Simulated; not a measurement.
The same group exchange along the group C, Si, Ge.

Computed with an electronic-structure code on PBE0-D4/def2-TZVP structures; ΔE is electronic, products minus reactants. CCSD(T)/CBS adds triple-zeta CCSD(T) − MP2 to the extrapolated MP2 energy (def2 sets, frozen cores). Elements past krypton have def2 core potentials. For Ge, I outer-core shells are correlated without core-valence functions, which leaves a few kJ/mol of doubt a bond. Scalar relativity is left out up to krypton.

Question: Order these by ΔE at CCSD(T)/CBS, lowest first. (Estimate.)
A. `[SiH3][Al]([Cl])[Cl]` + `F[SiH2]I` → `[Cl][Al]([Cl])[I]` + `F[SiH2][SiH3]`
B. `[CH3][Al]([Cl])[Cl]` + `FCI` → `[Cl][Al]([Cl])[I]` + `CCF`
C. `[Cl][Al]([Cl])[GeH3]` + `[F][GeH2][I]` → `[Cl][Al]([Cl])[I]` + `[F][GeH2][GeH3]`

Answer: B (-38.1 kcal/mol), C (-13.4 kcal/mol), A (-9.6 kcal/mol).

Largest T1 diagnostic: 0.012, for `F[SiH2][SiH3]`.

Wall times of runs on species here: PBE0-D4/def2-TZVP vibrational analysis (10 runs), 12 s to 3.5 min each. They ran on 2 to 4 threads of Arm Neoverse V2 (where recorded). Some shared hosts; development build.
